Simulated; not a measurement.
Series AsX3: PBE-D4/def2-TZVP single points on relaxed structures, gas phase. Binding counts from free atoms in the multiplicity of their measured ground term, without zero-point energy. A dash marks a value that wasn't run or was left out as unsound. The structures are stationary points that may keep the symmetry of their start. Remarks come from the PBE and PBE0 runs and from stability tests at other levels; not every state was tested. HOMO above LUMO (over both spins in singlets and doublets, within one spin in higher multiplets; at PBE or PBE0), or a gap under 0.15 eV within one spin, warns that the state may not be the lowest or that an electron is smeared out.

```json
{"species": "AsH3", "atoms": "4", "state": "singlet", "geometry": "PBE-D4/def2-TZVP", "HOMO (eV)": "-6.76", "LUMO (eV)": "-0.27", "gap (eV)": "6.49", "vertical IE (eV)": "10.47", "vertical triplet (eV)": "5.90", "binding per atom (eV)": "2.37", "point group (within 0.1 Å)": "C3v", "remarks": "–"}
{"species": "AsMe3 (C3H9As)", "atoms": "13", "state": "singlet", "geometry": "B3LYP-D4/def2-SVP", "HOMO (eV)": "-5.45", "LUMO (eV)": "0.26", "gap (eV)": "5.71", "vertical IE (eV)": "8.53", "vertical triplet (eV)": "5.28", "binding per atom (eV)": "3.77", "point group (within 0.1 Å)": "C3v", "remarks": "gap within one spin near zero at PBE or PBE0 (triplet)"}
{"species": "As(SMe)3 (C3H9AsS3)", "atoms": "16", "state": "singlet", "geometry": "PBE-D4/def2-SVP", "HOMO (eV)": "-5.29", "LUMO (eV)": "-1.70", "gap (eV)": "3.59", "vertical IE (eV)": "7.67", "vertical triplet (eV)": "3.42", "binding per atom (eV)": "3.68", "point group (within 0.1 Å)": "C3", "remarks": "gap within one spin near zero at PBE or PBE0 (triplet)"}
{"species": "As(OEt)3 (C6H15AsO3)", "atoms": "25", "state": "singlet", "geometry": "r2SCAN-D4/def2-SVP", "HOMO (eV)": "-5.79", "LUMO (eV)": "-0.72", "gap (eV)": "5.08", "vertical IE (eV)": "8.40", "vertical triplet (eV)": "4.68", "binding per atom (eV)": "4.11", "point group (within 0.1 Å)": "C3", "remarks": "–"}
{"species": "As(NMe2)3 (C6H18AsN3)", "atoms": "28", "state": "singlet", "geometry": "r2SCAN-D4/def2-SVP", "HOMO (eV)": "-4.53", "LUMO (eV)": "-0.31", "gap (eV)": "4.22", "vertical IE (eV)": "–", "vertical triplet (eV)": "–", "binding per atom (eV)": "3.94", "point group (within 0.1 Å)": "–", "remarks": "gap within one spin near zero at PBE or PBE0 (+1 doublet), HOMO above LUMO (+1 doublet), gap within one spin near zero at PBE or PBE0 (triplet), HOMO above LUMO (triplet)"}
{"species": "As(iPr)3 (C9H21As)", "atoms": "31", "state": "singlet", "geometry": "PBE-D4/def2-SVP", "HOMO (eV)": "-5.19", "LUMO (eV)": "-0.05", "gap (eV)": "5.14", "vertical IE (eV)": "7.82", "vertical triplet (eV)": "4.79", "binding per atom (eV)": "4.09", "point group (within 0.1 Å)": "C3", "remarks": "gap within one spin near zero at PBE or PBE0 (triplet)"}
```

The gap (eV) runs from 3.59 (As(SMe)3) to 6.49 (AsH3). The vertical IE (eV) runs from 7.67 (As(SMe)3) to 10.47 (AsH3). The vertical triplet (eV) runs from 3.42 (As(SMe)3) to 5.90 (AsH3).

Run times: 28 of the runs behind this (inputs of 4 to 31 atoms) took 0.3 s to 2.9 min of wall time each (median 16 s), on 2 to 6 threads of various Arm Neoverse and Intel Xeon processors. Of these: PBE-D4/def2-TZVP relaxation (4 atoms), 1.5 s on 2 threads; PBE-D4/def2-TZVP single point (16 runs, 4 to 31 atoms), 0.3 to 86 s each on 2 to 6 threads; B3LYP-D4/def2-SVP relaxation (13 atoms), 14 s on 2 threads; PBE-D4/def2-SVP relaxation (2 runs, 16 to 31 atoms), 15 to 55 s each on 4 to 6 threads; r2SCAN-D4/def2-SVP relaxation (2 runs, 25 to 28 atoms), 56 s to 2.9 min each on 4 to 6 threads. Launch command of the longest: `dft run in.yaml --threads 4 --pin off --events-out ev --progress --plain --max-ram 6963MiB`. This isn't a like-for-like benchmark. The hosts were shared, so the times are rough. The program was a development build.
